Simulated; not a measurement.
A set of 12 reactions (redistribution), with CCSD(T)/CBS values in kJ/mol:

| reaction | ΔE |
| --- | --- |
| `C=[C](Cl)[AlH][CH3]` + `B[C](=C)[AlH][F]` → `B[C](=C)[AlH][CH3]` + `C=[C](Cl)[AlH][F]` | 5.3 |
| `CO[SiH](F)SC` + `[OH][Al]([F])[SH]` → `CS[SiH](F)S` + `C[O][Al]([OH])[F]` | 31.4 |
| `C[BH][AlH][SiH2]C` + `[CH3][InH2]` → `[CH3][AlH][SiH2]C` + `C[BH][InH2]` | -37.4 |
| `C[O][SnH2][CH]=N` + `[Br][SnH3]` → `C[O][SnH2][Br]` + `N=[CH][SnH3]` | 0.6 |
| `C[Si@H](O)[Si@H](O)F` + `COB(F)S` → `O[Si@H](F)[Si@H](O)F` + `COB(C)S` | -16.1 |
| `C[N]([GeH3])[SiH2]F` + `F[SiH2]N([SiH3])[SiH3]` → `[SiH3][N]([SiH3])[GeH3]` + `CN([SiH2]F)[SiH2]F` | 1.5 |
| `CC[SiH2][AlH2]` + `[CH3][GeH2][GeH3]` → `[AlH2][SiH2][GeH3]` + `C[CH2][GeH2][CH3]` | 6.8 |
| `C[CH]([SiH3])[GeH3]` + `BOCF` → `FCO[SiH3]` + `B[CH](C)[GeH3]` | 31.2 |
| `C[Si](C)(O)[SiH3]` + `O[SiH2]N[SiH2]Cl` → `C[Si](C)(O)O` + `[SiH3][SiH2]N[SiH2]Cl` | -9.5 |
| `[GeH3][Al]1[CH2][SiH2]1` + `SB(Cl)Cl` → `Cl[B](Cl)[GeH3]` + `[SH][Al]1[CH2][SiH2]1` | -5.2 |
| `C#[C][Al]([NH2])[F]` + `OC[SeH]` → `[NH2][Al]([OH])[F]` + `C#CC[SeH]` | -127.1 |
| `SC[O][SnH3]` + `FBOC(F)(F)F` → `FC(F)(F)[O][SnH3]` + `FBOCS` | -30.5 |

Isolated molecules relaxed with PBE0-D4/def2-TZVP; ΔE leaves out vibrations. CCSD(T)/CBS is the MP2 limit (def2-TZVPP, def2-QZVPP) plus CCSD(T) − MP2 in def2-TZVPP, frozen cores. This one scheme is used for every species. DFT in def2-TZVPP. Elements past krypton have def2 core potentials. For Br, Ge, In, Se, Sn outer-core shells are correlated without core-valence functions, which leaves a few kJ/mol of doubt a bond. Scalar relativity is left out up to krypton. Each species was taken in one conformer, which may not be the lowest.

Give the mean, mean absolute and largest difference (level minus CCSD(T)/CBS, kJ/mol) for: PBE-D4, r2SCAN-D4, PBE0-D4, ωB97M-V, r2SCAN, PBE0, HF/def2-TZVPP, MP2/def2-TZVPP, SCS-MP2/def2-TZVPP, CCSD(T)/def2-TZVPP, MP2/def2-QZVPP, SCS-MP2/def2-QZVPP, MP2/CBS(def2), CCSD/CBS(def2). (Estimate.)

The program gave:
```
             level  mean  mean absolute  largest
            PBE-D4   2.5            3.6     10.1
         r2SCAN-D4   1.0            2.5      5.8
           PBE0-D4   1.8            2.7      8.6
           ωB97M-V   0.6            2.2      6.1
            r2SCAN   1.0            2.6      5.8
              PBE0   1.9            3.0      9.1
     HF/def2-TZVPP   1.0            3.6      9.2
    MP2/def2-TZVPP  -1.2            1.7     -8.9
SCS-MP2/def2-TZVPP  -0.6            1.4     -4.2
CCSD(T)/def2-TZVPP   0.6            1.2      4.4
    MP2/def2-QZVPP  -1.6            2.2    -10.7
SCS-MP2/def2-QZVPP  -1.0            1.7     -6.1
     MP2/CBS(def2)  -1.8            2.4    -11.1
    CCSD/CBS(def2)  -0.3            0.8     -2.2
```

The largest T1 diagnostic in the set is 0.014, for `C[O][SnH2][CH]=N` (customary mark 0.02).

CCSD(T)/CBS is a level of theory with its own doubt, and the functionals carry their triple-zeta basis error, so these figures describe this set and don't rank the functionals.

Wall times of runs on species here (5 to 15 atoms): PBE-D4/def2-TZVPP single point (48 runs), 1.3 to 13 s each on 2 to 4 threads, plus one NVIDIA H100 GPU for 5 of the runs; r2SCAN-D4/def2-TZVPP single point (48 runs), 2.4 to 16 s each on 2 to 4 threads, plus one NVIDIA H100 GPU for 5 of the runs; wB97M-V/def2-TZVPP single point (48 runs), 5 to 29 s each on 2 to 4 threads, plus one NVIDIA H100 GPU for 5 of the runs; CCSD(T)/def2-QZVPP single point (2 runs), 19 to 20 s each on one NVIDIA H100 GPU, with 2 threads; PBE0-D4/def2-TZVP relaxation (48 runs), 9.5 s to 3.8 min each on 2 to 4 threads, plus one NVIDIA H100 GPU for 7 of the runs; PBE0-D4/def2-TZVP vibrational analysis (35 runs), 31 s to 6.3 min each on 2 to 4 threads, plus one NVIDIA H100 GPU for 2 of the runs. They ran on various AMD EPYC, Arm Neoverse and Intel Xeon processors (where recorded). Some hosts and some GPUs were shared, so the times are rough. The program was a development build.
